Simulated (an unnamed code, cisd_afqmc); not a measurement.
Species: C$_{3}$, charge 0, singlet. The singlet is the ground state. C3 (SMILES C(=[C])=[C]).
B3LYP-D3(BJ)/def2-TZVP minimum from the unnamed code:
```
C
C 1 1.2873
C 1 1.2873 2 180.00
```
Charge 0, spin multiplicity 1.

Total energies in cc-pVDZ, 12 correlated electrons, 3 frozen orbitals. Open shells are spin-unrestricted; no spin-orbit coupling. Cores are frozen in correlated methods. No relativity. AFQMC/CISD: phaseless, guided by CISD from CCSD amplitudes; bars are statistical, one sigma. Outlying blocks are dropped, and bars are widened where a walk drifts. Over all cases where full CI ran beside it in this data, AFQMC minus full CI had a median of +0.1 mEh and passed +0.4 mEh in a tenth of the cases. The restricted determinant of C3 ([C]=C=[C], singlet) is unstable towards broken spin symmetry in at least one set run.

```json
[
 {"method": "HF", "program": "unnamed code", "energy (Eh)": "-113.36535", "minus CCSDTQ (mEh)": "377.39"},
 {"method": "MP2", "program": "unnamed code", "energy (Eh)": "-113.69617", "minus CCSDTQ (mEh)": "46.58"},
 {"method": "CCSD", "program": "unnamed code", "energy (Eh)": "-113.71426", "minus CCSDTQ (mEh)": "28.49"},
 {"method": "CCSD(T)", "program": "unnamed code", "energy (Eh)": "-113.73975", "minus CCSDTQ (mEh)": "2.99"},
 {"method": "CCSDT(Q)", "program": "unnamed code", "energy (Eh)": "-113.74288", "minus CCSDTQ (mEh)": "-0.13"},
 {"method": "CCSDTQ", "program": "unnamed code", "energy (Eh)": "-113.74275", "minus CCSDTQ (mEh)": "0.00"},
 {"method": "AFQMC/CISD", "program": "cisd_afqmc", "energy (Eh)": "-113.7403 ± 0.0004", "minus CCSDTQ (mEh)": "2.5 ± 0.4"}
]
```

Rough core times of the unnamed code's runs on a shared machine: CCSD(T) under 20 s, CCSDT(Q) 30 s, CCSDTQ 20 min.
